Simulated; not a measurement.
U3+, configuration [Rn] 5f2.5 7s0.5 (fractional occupations, a model configuration).

All-electron calculation, scalar-relativistic Kohn-Sham, LDA (Slater exchange, Perdew-Wang correlation), spin-polarised, spherical densities, finite nucleus; open shells are filled with parallel spins first (spin-orbit coupling, left out, can overturn this in heavy ions); Fermi nuclear charge, rms radius 5.8571 fm. Program: a radial shooting solver on a logarithmic mesh with Libxc functionals.

Energy parts (hartree):
| part | energy |
|---|---|
| total | -27946.0737 |
| kinetic | 32808.7670 |
| electron-nucleus | -70621.2156 |
| Hartree | 10323.4367 |
| exchange-correlation | -457.0618 |

Orbitals (lengths in bohr, moments of r in powers of bohr):
| orbital | occ. | eigenvalue (hartree) | <r^4> |
|---|---|---|---|
| 1s up | 1 | -4257.786 | 1.965e-07 |
| 1s down | 1 | -4257.786 | 1.965e-07 |
| 2s up | 1 | -797.0503 | 0.00002690 |
| 2s down | 1 | -797.0498 | 0.00002690 |
| 2p up | 3 | -663.1701 | 0.00002443 |
| 2p down | 3 | -663.1696 | 0.00002443 |
| 3s up | 1 | -201.9753 | 0.0009493 |
| 3s down | 1 | -201.9668 | 0.0009493 |
| 3p up | 3 | -164.7880 | 0.001130 |
| 3p down | 3 | -164.7793 | 0.001130 |
| 3d up | 5 | -132.3393 | 0.0008717 |
| 3d down | 5 | -132.3323 | 0.0008717 |
| 4s up | 1 | -52.15434 | 0.01922 |
| 4s down | 1 | -52.14784 | 0.01922 |
| 4p up | 3 | -39.99539 | 0.02667 |
| 4p down | 3 | -39.98937 | 0.02666 |
| 4d up | 5 | -27.71136 | 0.03354 |
| 4d down | 5 | -27.70480 | 0.03352 |
| 4f up | 7 | -14.68260 | 0.03877 |
| 4f down | 7 | -14.67343 | 0.03870 |
| 5s up | 1 | -12.36364 | 0.3469 |
| 5s down | 1 | -12.33367 | 0.3454 |
| 5p up | 3 | -8.59276 | 0.5727 |
| 5p down | 3 | -8.55419 | 0.5697 |
| 5d up | 5 | -4.61731 | 1.180 |
| 5d down | 5 | -4.56955 | 1.174 |
| 5f up | 2.5 | -1.07354 | 9.910 |
| 5f down | 0 | -1.02245 | 10.39 |
| 6s up | 1 | -2.71198 | 7.857 |
| 6s down | 1 | -2.66090 | 7.958 |
| 6p up | 3 | -1.77501 | 17.42 |
| 6p down | 3 | -1.73237 | 17.74 |
| 7s up | 0.5 | -0.85940 | 178.2 |
| 7s down | 0 | -0.83058 | 186.0 |

The highest occupied level is 7s up at -23.385 eV. The configuration is held as typed, so some empty levels lie below it. The spin density at the nucleus is 134.4 e/bohr^3 (1s 0.4, 2s -0.8, 3s -4.2, 4s 3.2, 5s -20.5, 6s 13.3, 7s 143.0). Summed over all electrons, <r^2> = 55.58 bohr^2, which gives a Langevin (diamagnetic) susceptibility term of -44 x 10^-6 cm^3/mol. The density falls to 0.001 e/bohr^3 at r = 3.93 bohr. The electron density at the nucleus is 6.736e+06 e/bohr^3 (large components only).

The calculation behind this took 0.35 s on one thread (processor not recorded).
